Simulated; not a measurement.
The numbers below are computed, except where a source is named.
Og I, configuration [Rn] 5f14 6d10 7s2 7p6 (a chosen configuration; the ground configuration is not known). Code: a radial shooting solver on a logarithmic mesh with Libxc functionals. Model: scalar-relativistic Kohn-Sham, LDA (Slater exchange, VWN5 correlation), spin-polarised, spherical densities, finite nucleus; Fermi nuclear charge, rms radius 6.14 fm (estimated from 0.836 A^(1/3) + 0.57 fm).

Normalised radial functions P(r) = r R(r), r in bohr:

r              6d       7p
0.001757   0.0002   0.0067
0.002062   0.0003   0.0084
0.002419   0.0005   0.0105
0.002839   0.0007   0.0132
0.003305   0.0010   0.0163
0.003879   0.0015   0.0203
0.004552   0.0023   0.0251
0.005299   0.0033   0.0306
0.006219   0.0049   0.0373
0.007298   0.0073   0.0450
0.008564   0.0107   0.0537
0.00997    0.0154   0.0625
0.0117     0.0223   0.0721
0.01373    0.0320   0.0811
0.01598    0.0447   0.0880
0.01876    0.0625   0.0922
0.02201    0.0858   0.0913
0.02583    0.1154   0.0831
0.03007    0.1490   0.0669
0.03529    0.1890   0.0399
0.04141    0.2303   0.0034
0.04821    0.2650  -0.0373
0.05657    0.2877  -0.0798
0.06639    0.2848  -0.1124
0.07791    0.2441  -0.1234
0.0907     0.1627  -0.1048
0.1064     0.0333  -0.0517
0.1249    -0.1247   0.0271
0.1454    -0.2699   0.1054
0.1706    -0.3714   0.1602
0.2002    -0.3727   0.1567
0.235     -0.2472   0.0825
0.2736    -0.0244  -0.0361
0.321      0.2563  -0.1631
0.3767     0.4836  -0.2296
0.4386     0.5572  -0.1947
0.5147     0.4320  -0.0553
0.604      0.1188   0.1364
0.7088    -0.2933   0.2960
0.8251    -0.6662   0.3485
0.9683    -0.9391   0.2667
1.136     -1.0380   0.0641
1.323     -0.9784  -0.1849
1.552     -0.8051  -0.4357
1.822     -0.5862  -0.6169
2.138     -0.3794  -0.6999
2.489     -0.2248  -0.6895
2.921     -0.1147  -0.6070
3.427     -0.0511  -0.4829
3.99      -0.0206  -0.3546
4.682     -0.0067  -0.2319
5.495     -0.0018  -0.1356
6.448     -0.0004  -0.0700
7.507     -0.0001  -0.0329
8.809     0.0000  -0.0127

6d: eigenvalue -36.281 eV, 3 radial nodes at r = 0.110, 0.277, 0.634 bohr, <r> = 1.30 bohr, 90 % of the charge inside 1.89 bohr. 7p: eigenvalue -7.313 eV, 5 radial nodes at r = 0.0420, 0.119, 0.262, 0.540, 1.18 bohr, <r> = 2.69 bohr, 90 % of the charge inside 3.98 bohr.

The run behind this took 0.45 s on one thread (processor not recorded).
